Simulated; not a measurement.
The boron ion B3+, configuration 1s1.75 2s0.25 (fractional occupations, a model configuration).

All-electron calculation, non-relativistic Kohn-Sham, PBE, spin-unpolarised, spherical densities, point nucleus. Program: a radial shooting solver on a logarithmic mesh with Libxc functionals.

Energy parts (eV):
part                     energy
total                  -550.032
kinetic                 548.984
electron-nucleus      -1162.610
Hartree                 132.873
exchange-correlation    -69.280

Orbitals (lengths in bohr, moments of r in powers of bohr):
orbital,occ.,eigenvalue (eV),<r>
1s,1.75,-242.6704,0.3215
2s,0.25,-45.8486,1.482
2p,0,-40.7548,1.355

The highest occupied level is 2s at -45.849 eV. The electron density at the nucleus is 63.73 e/bohr^3.

Run time: the run behind this took 0.05 s (wall time) on one thread (processor not recorded).
